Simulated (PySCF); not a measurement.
## [Dy(HCOO)3]− at several levels of theory

Computed with PySCF 2.14.0 (density fitting, no spin-orbit coupling) at the geometry relaxed with PBE0:

```xyz
13
[Dy(HCOO)3]− (singlet in the valence; each metal's 4f electrons, 10 of them, lie in its core potential, out of spins and levels)
Dy    0.0000    0.0000    0.0000
O     2.2829   -0.2493    1.0850
O     2.2829    0.2493   -1.0850
C     2.8566    0.0000    0.0000
H     3.9816    0.0000    0.0000
O    -0.9256    2.1017    1.0850
O    -1.3574    1.8524   -1.0850
C    -1.4283    2.4739    0.0000
H    -1.9908    3.4482    0.0000
O    -1.3573   -1.8525    1.0850
O    -0.9256   -2.1017   -1.0850
C    -1.4283   -2.4739    0.0000
H    -1.9908   -3.4482    0.0000
```

```
level                                                              basis    state  HOMO (eV)  gap (eV)  charge on Dy1 (e)  population of f-type functions on Dy1 (polarisation alone where 4f lies in the core)  dipole about the centre of mass (D)  largest force component (eV/Å)
 PBE0      Dy lcecp-0-SVP with ECP56, O def2-SVP, C def2-SVP, H def2-SVP  singlet          –         –               0.81                                                                                  0.02                                 0.00                            0.02
M06-L                                                           the same  singlet          –         –               0.94                                                                                  0.02                                 0.01                            0.23
 PBE0  Dy lcecp-0-TZVP with ECP56, O def2-TZVP, C def2-TZVP, H def2-TZVP  singlet          –         –               1.23                                                                                  0.03                                 0.00                            0.32
```

In the lcecp rows the 4f levels are missing from HOMO and gap, and the state counts the valence alone.

Charges are Mulliken's, which hang on the basis. The relaxation used the grid (50, 194), these runs (75, 302) or, all-electron (x2c bases, spin-free X2C Hamiltonian), (99, 590).

(1) What does BLYP with Dy lcecp-0-SVP with ECP56, O def2-SVP, C def2-SVP, H def2-SVP give here?

An lcecp potential fixes the number of 4f electrons, so in runs with it no electron can move into or out of that shell; real Dy(II) is rare or takes another configuration.

Answers

(1) state singlet, charge on Dy1 (e) 0.56, population of f-type functions on Dy1 (polarisation alone where 4f lies in the core) 0.02, dipole about the centre of mass (D) 0.00, largest force component (eV/Å) 1.31. Time: 26 s on 4 threads of AMD EPYC (Zen 3), with other jobs on the host, from an already converged density.
